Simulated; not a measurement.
The numbers below are computed, except where a source is named.
All-electron atom: Ag4+ in [Kr] 4d7.

Level of theory: Dirac Kohn-Sham, BLYP, spin-unpolarised, spherical densities, point nucleus; open shells are shared between the two j in proportion to 2j + 1; speed of light set to 116.481 atomic units (0.85 times the physical value, a model run) (a radial shooting solver on a logarithmic mesh with Libxc functionals).

Energy parts (eV):
part                       energy
total                 -145925.840
kinetic                155757.936
electron-nucleus      -354256.108
Hartree                 56646.100
exchange-correlation    -4073.768

Orbitals (lengths in bohr, moments of r in powers of bohr; r(90%) holds 90 % of the orbital's charge):
orbital  occ.  eigenvalue (eV)  r(90%)     <r^2>  <1/r>      <r^4>
1s1/2       2        -25707.79  0.0551  0.001271  50.74  4.247e-06
2s1/2       2        -3865.692   0.205   0.02071  11.75  0.0007439
2p1/2       2        -3594.652   0.184   0.01540  11.72  0.0004817
2p3/2       4        -3344.626   0.193   0.01724  10.72  0.0005891
3s1/2       2        -756.9680   0.536    0.1511  4.080    0.03512
3p1/2       2        -649.8009   0.536    0.1465  3.981    0.03474
3p3/2       4        -605.5271   0.557    0.1592  3.739    0.04080
3d3/2       4        -419.1938   0.544    0.1403  3.571    0.03702
3d5/2       6        -410.5708   0.550    0.1441  3.510    0.03891
4s1/2       2        -154.1133    1.29    0.8935  1.571      1.188
4p1/2       2        -119.8609    1.39     1.020  1.454      1.603
4p3/2       4        -112.1985    1.45     1.106  1.380      1.886
4d3/2     2.8         -60.0810    1.84     1.678  1.108      4.858
4d5/2     4.2         -59.0836    1.86     1.723  1.091      5.120

The highest occupied level is 4d5/2 at -59.084 eV. The density falls to 0.001 e/bohr^3 at r = 2.92 bohr.

The calculation behind this took 0.21 s of wall time on one thread (processor not recorded).
